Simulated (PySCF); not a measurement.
## Shieldings and the share of exact exchange

Molecule: SMILES [CH3][GeH2][C](N)=O, C2H7GeNO.

Geometry:
| atom | x (Å) | y (Å) | z (Å) |
| --- | --- | --- | --- |
| C1 | -1.913 | 0.193 | 0.557 |
| Ge2 | -0.507 | -0.229 | -0.715 |
| C3 | 1.179 | -0.290 | 0.361 |
| N4 | 2.308 | 0.220 | -0.189 |
| O5 | 1.143 | -0.793 | 1.466 |
| H6 | -2.911 | -0.009 | 0.144 |
| H7 | -1.856 | 1.249 | 0.855 |
| H8 | -1.753 | -0.431 | 1.449 |
| H9 | -0.411 | 0.805 | -1.863 |
| H10 | -0.708 | -1.624 | -1.336 |
| H11 | 3.168 | 0.202 | 0.350 |
| H12 | 2.302 | 0.679 | -1.088 |

GIAO shieldings (ppm, equivalent atoms averaged) in PySCF 2.14 on the PBE0-D3(BJ)/def2-SVP geometry, basis pcSseg-1, gas phase, non-relativistic:

| functional | exact exchange (%) | σ(Ge2) | σ(N4) |
| --- | --- | --- | --- |
| BLYP | 0 | 1448.5 | 126.2 |
| BP86 | 0 | 1464.4 | 127.8 |
| PBE | 0 | 1471.5 | 128.6 |
| PBE0 | 25 | 1520.5 | 132.4 |
| mPW1PW91 | 25 | 1512.4 | 131.5 |
| BHandHLYP | 50 | 1550.9 | 135.0 |
| HF | 100 | 1651.3 | 146.0 |

(1) Fit each shielding as a line in the percentage of exact exchange.

(2) What does the line predict for B3LYP (20 %), and what does the run give?

Answers

(1) σ(Ge2) = 1463.4 + 1.88 x (rms 7.9 ppm); σ(N4) = 127.4 + 0.18 x (rms 0.9 ppm). The functionals also differ in their semilocal parts, which the line can't hold; Hartree–Fock has no correlation at all.

(2) σ(Ge2): 1501.0 predicted, 1489.1 computed; σ(N4): 131.0 predicted, 129.2 computed ppm.

Wall times with 12 atoms in the input: HF/pcSseg-1 NMR shielding, 6.2 s; PBE0/pcSseg-1 NMR shielding, 12 s; B3LYP/pcSseg-1 NMR shielding, 12 s; mPW1PW91/pcSseg-1 NMR shielding, 12 s; BHandHLYP/pcSseg-1 NMR shielding, 12 s; BP86/pcSseg-1 NMR shielding, 16 s; BLYP/pcSseg-1 NMR shielding, 16 s. They ran on one thread of Arm Neoverse V2. This isn't a like-for-like benchmark. The hosts were shared, so the times are rough.
